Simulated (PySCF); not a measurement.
AsF3, charge -1, doublet, at a GFN2-xTB geometry (a state made from the parent by changing its charge; the spin is typed, not shown lowest).

Input for PySCF:
```python
from pyscf import gto, scf, dft, solvent

mol = gto.Mole()
mol.atom = '''
    F    -0.19021477   -2.01491547    0.05902541
    As   -0.33383984    0.01620001    0.04310150
    F     1.42046161   -0.06892974   -0.18339341
    F    -0.00616741    2.02444517   -0.03367084
'''
mol.basis = 'def2-svp'
mol.charge = -1
mol.spin = 1
mol.verbose = 4
mol.build()

mf = dft.UKS(mol)
mf.xc = 'm062x'
mf = mf.PCM()
mf.with_solvent.method = 'IEF-PCM'
mf.with_solvent.eps = 32.613
mf.with_solvent.lebedev_order = 11
mf.kernel()
```

### Question
What does this run give for the <S^2>, HOMO energy, nuclear repulsion energy, total energy, number of basis functions?

### Answer

```yaml
"<S^2>": 0.758
HOMO energy: -6.16 eV
nuclear_repulsion_energy: 287.4952 Eh
total_energy: -2534.9530 Eh
number_of_basis_functions: 74
```

These values belong to the state on which the SCF converged, which isn't shown to be the lowest.
